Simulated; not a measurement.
`C[SiH2]C(F)S` + `[F][SnH3]` → `C[SiH2][SnH2][F]` + `FCS`  (formal exchange of groups at the Si–C bond)

Gas-phase electronic energies from the program, PBE0-D4/def2-TZVP geometries. CCSD(T)/CBS adds triple-zeta CCSD(T) − MP2 to the extrapolated MP2 energy (def2 sets, frozen cores). DFT in def2-TZVPP. B3LYP here is the variant with VWN-RPA as its local correlation; programs differ in this. Elements past krypton have def2 core potentials. For Sn outer-core shells are correlated without core-valence functions, which leaves a few kJ/mol of doubt a bond. Each species was taken in one conformer, which may not be the lowest.

(1) Is it downhill or uphill in electronic energy at CCSD(T)/CBS, and by how much? (An estimate is asked.)

(2) What do these levels give: PBE-D4, r2SCAN-D4, PBE0-D4, B3LYP-D4, PBE, PBE0, B3LYP, MP2/def2-TZVPP, CCSD/def2-TZVPP, CCSD(T)/def2-TZVPP, HF/def2-QZVPP, MP2/def2-QZVPP? (An estimate is asked.)

Largest T1 diagnostic among the species: 0.014.

Results:

(1) The program gave: Downhill: ΔE = -43.8 kJ/mol.

(2) The calculation gave: PBE-D4 -46.8, r2SCAN-D4 -41.8, PBE0-D4 -47.0, B3LYP-D4 -42.7, PBE -50.0, PBE0 -49.6, B3LYP -47.7, MP2/def2-TZVPP -39.4, CCSD/def2-TZVPP -40.5, CCSD(T)/def2-TZVPP -38.8, HF/def2-QZVPP -45.0, MP2/def2-QZVPP -42.2 kJ/mol.

In def2-TZVPP, CCSD(T) changes the Hartree–Fock value by +6.3 kJ/mol (the triples alone add +1.7 kJ/mol) and MP2 changes it by +5.8 kJ/mol. The D4 term adds +4.9 kJ/mol with B3LYP and +2.6 kJ/mol with PBE0; it sums over pairs of atoms, weighted by their polarisabilities, and B3LYP, whose exchange is more repulsive, gets the larger term.

Wall times of runs on species here (5 to 12 atoms): PBE-D4/def2-TZVPP single point (4 runs), 1 to 1.7 s each; B3LYP-D4/def2-TZVPP single point (4 runs), 1.2 to 3.4 s each; PBE0-D4/def2-TZVP relaxation (4 runs), 4.6 to 20 s each; PBE0-D4/def2-TZVP vibrational analysis (3 runs), 22 s to 3.7 min each. They ran on 2 to 4 threads of various AMD EPYC, Arm Neoverse and Intel Xeon processors (where recorded). Some hosts were shared, so the times are rough. The program was a development build.
